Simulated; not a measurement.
The numbers below are computed, except where a source is named.
Question: All-electron atom: Po+ in [Hg] 6p3. Level of theory: Dirac Kohn-Sham, PBE, spin-unpolarised, spherical densities, point nucleus; open shells are shared between the two j in proportion to 2j + 1; speed of light set to 205.554 atomic units (1.5 times the physical value, a model run) (a radial shooting solver on a logarithmic mesh with Libxc functionals). Some entries of the table are withheld. Estimate them.

| orbital | occ. | eigenvalue (eV) | r(max) (bohr) | <1/r> (bohr^-1) |
|---|---|---|---|---|
| 1s1/2 | 2 | -86995.21 | 0.01092 | 91.36 |
| 2s1/2 | 2 | -15131.38 | 0.06090 | 22.01 |
| 2p1/2 | 2 | -14570.18 | 0.04614 | 22.01 |
| 2p3/2 | 4 | -13636.49 | 0.04941 | 20.08 |
| 3s1/2 | 2 | -3666.884 | 0.1679 | 8.376 |
| 3p1/2 | 2 | -3404.211 | 0.1571 | 8.317 |
| 3p3/2 | 4 | -3196.457 | 0.1637 | 7.809 |
| 3d3/2 | 4 | -2731.139 | 0.1276 | 7.733 |
| 3d5/2 | 6 | -2679.991 | 0.1295 | 7.596 |
| 4s1/2 | 2 | -849.2400 | 0.3733 | (1) |
| 4p1/2 | 2 | -733.3574 | (2) | 3.562 |
| 4p3/2 | 4 | -682.3146 | (3) | 3.383 |
| 4d3/2 | 4 | -478.7469 | 0.3743 | 3.204 |
| 4d5/2 | 6 | -467.5854 | 0.3785 | 3.156 |
| 4f5/2 | 6 | -195.7705 | 0.3311 | 2.851 |
| 4f7/2 | 8 | -193.0108 | 0.3331 | 2.832 |
| 5s1/2 | 2 | -158.3123 | 0.8029 | 1.572 |
| 5p1/2 | 2 | -117.8839 | 0.8392 | 1.463 |
| 5p3/2 | 4 | -107.8063 | 0.8701 | 1.396 |
| 5d3/2 | 4 | -45.0894 | 0.9865 | 1.139 |
| 5d5/2 | 6 | -43.5440 | 0.9988 | 1.121 |
| 6s1/2 | 2 | -22.3551 | 1.907 | 0.5908 |
| 6p1/2 | 1 | -13.7179 | 2.207 | 0.4914 |
| 6p3/2 | 2 | -12.6690 | 2.310 | 0.4672 |

Answer: 
(1) 4s1/2 <1/r> (bohr^-1): 3.655
(2) 4p1/2 r(max) (bohr): 0.3709
(3) 4p3/2 r(max) (bohr): 0.3841

Cost: the run behind this took 0.22 s on one thread (processor not recorded).
